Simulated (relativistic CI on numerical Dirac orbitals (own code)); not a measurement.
Calculated at this level of theory: Dirac-Coulomb-Breit CI, KLI orbitals optimised for each configuration, model QED, unscaled Slater integrals (own radial code, finite nucleus).

Configurations in the expansion (outside the closed core 1s2): 2s, 2p, 3s, 3p, 3d, 4s, 4p, 4d, 4f, 5s, 5p, 5d, 5f, 5g, 6s, 6p, 6d. Levels of other configurations are missing.

At this charge energies of transitions that change n are usually good to better than 1 %, and those within a shell (Δn = 0) to a few per cent.

Outline of the computed level scheme of Rn LXXXIV. Lowest level of each configuration: 2s 2S_1/2 at 0.0 eV; 2p 2P°_1/2 at 252.7 eV; 3s 2S_1/2 at 15901.0 eV; 3p 2P°_1/2 at 15967.5 eV; 3d 2D_3/2 at 16881.7 eV; 4s 2S_1/2 at 21306.6 eV; 4p 2P°_1/2 at 21333.1 eV; 4d 2D_3/2 at 21715.2 eV; 4f 2F°_5/2 at 21816.7 eV.

Some strong electric-dipole decays among the lowest 15 levels: 3d 2D_5/2 → 2p 2P°_3/2 (3.2e+15 s⁻¹); 3d 2D_3/2 → 2p 2P°_1/2 (3.1e+15 s⁻¹); 3p 2P°_1/2 → 2s 2S_1/2 (1.5e+15 s⁻¹); 4d 2D_3/2 → 2p 2P°_1/2 (1.1e+15 s⁻¹); 4d 2D_5/2 → 2p 2P°_3/2 (1.0e+15 s⁻¹); 3p 2P°_3/2 → 2s 2S_1/2 (8.8e+14 s⁻¹); 4f 2F°_7/2 → 3d 2D_5/2 (6.8e+14 s⁻¹); 4f 2F°_5/2 → 3d 2D_3/2 (6.7e+14 s⁻¹).

Time and hardware: the run behind this took 1.1 s on one thread (processor not recorded).
